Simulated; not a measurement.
Consider the redistribution: `BB(F)BF` + `BCBF` → `FBBF` + `BCB(B)F`.

Calculated with an electronic-structure code (gas phase, PBE0-D4/def2-TZVP geometries, no zero-point term in ΔE). CBS: MP2 limit from def2 TZ/QZ plus the TZ coupled-cluster correction, frozen cores. DFT in def2-TZVPP. Each species was taken in one conformer, which may not be the lowest.

`BB(F)BF`:

```xyz
8

B    -0.892    1.100    0.508
B    -0.432   -0.211   -0.425
F    -1.239   -0.747   -1.350
B     1.138   -0.910   -0.257
F     1.399   -1.743    0.740
H    -1.421    0.950    1.573
H    -0.613    2.226    0.206
H     2.060   -0.665   -0.994
```

`BCBF`:

```xyz
9

B    -0.742   -0.643    0.875
C     0.532   -0.326    0.053
B     0.248    0.878   -0.894
F     0.194    0.690   -2.205
H    -1.168    0.161    1.654
H    -1.333   -1.674    0.732
H     1.255    0.095    0.771
H     0.951   -1.178   -0.484
H     0.063    1.996   -0.502
```

`FBBF`:

Z-matrix (Å, degrees):
```
B
B 1 1.713
F 1 1.326 2 120.4
H 1 1.205 2 123.7 3 177.8
F 2 1.326 1 120.4 3 94.9
H 2 1.205 1 123.7 3 -87.3
```

`BCB(B)F`:

Z-matrix (Å, degrees):
```
C
B 1 1.581
B 1 1.548 2 108.0
H 1 1.097 2 104.4 3 118.2
H 1 1.093 2 109.4 3 -122.7
F 2 1.336 1 117.2 3 -76.7
B 2 1.679 1 121.9 3 103.5
H 3 1.197 1 120.7 2 -94.6
H 3 1.196 1 120.5 2 82.6
H 7 1.199 2 121.6 1 -86.3
H 7 1.198 2 122.0 1 89.8
```

```tsv
level	ΔE (eV)
ωB97M-V	0.04
BHLYP	0.04
RPA@PBE/def2-TZVPP	0.00
CCSD(T)/def2-SVP	0.02
```

Task: What does CCSD(T)/CBS give? (Best estimate.)

Result: Computed: +0.02 eV. The listed levels differ from it by 0.02, 0.02, -0.02, 0.00 eV.

Largest T1 diagnostic among the species: 0.014.

Leaving LDA and LC-ωPBE aside and taking each functional with its dispersion term where it has one, the values, not all of them listed here, spread over 0.04 eV, from BHLYP-D4 to PBE-D4.

CCSD(T)/CBS has its own doubt, a few kJ/mol and more with outer-core shells, so smaller differences from it don't rank the levels.

Wall-clock times of runs on species here (6 to 11 atoms): PBE-D4/def2-TZVPP single point (4 runs), 1.3 to 3.8 s each; BHLYP-D4/def2-TZVPP single point (4 runs), 1.4 to 3.9 s each; CCSD(T)/def2-SVP single point (4 runs), 0.7 to 7 s each; B97M-V/def2-TZVPP single point (4 runs), 4.8 to 14 s each; PBE0-D4/def2-TZVP relaxation (4 runs), 19 to 91 s each; PBE0-D4/def2-TZVP vibrational analysis (4 runs), 20 s to 3.6 min each. They ran on 2 threads of Arm Neoverse V1 or Arm Neoverse V2. The hosts were shared, and the program was a development build.
